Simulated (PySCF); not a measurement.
Cl2, charge +1, doublet, at a GFN2-xTB geometry (a state made from the parent by changing its charge; the spin is typed, not shown lowest).

The PySCF input:
```python
from pyscf import gto, scf, mp

mol = gto.Mole()
mol.atom = '''
    Cl   -0.000000   -0.000000   -0.980432
    Cl    0.000000    0.000000    0.980432
'''
mol.basis = 'cc-pvtz'
mol.charge = 1
mol.spin = 1
mol.verbose = 4
mol.build()

mf = scf.UHF(mol)
mf.kernel()

pt = mp.MP2(mf, frozen=10)
pt.kernel()
print('E(MP2) = %.10f' % pt.e_tot)
```

Q: What does this run give for the total energy, SCF-reference HOMO energy, SCF-reference <S^2>?

A: 
The total energy comes out as -918.9571 Eh and the SCF-reference HOMO energy comes out as -20.18 eV. The SCF-reference <S^2> comes out as 0.773.

These values belong to the state on which the SCF converged, which isn't shown to be the lowest.
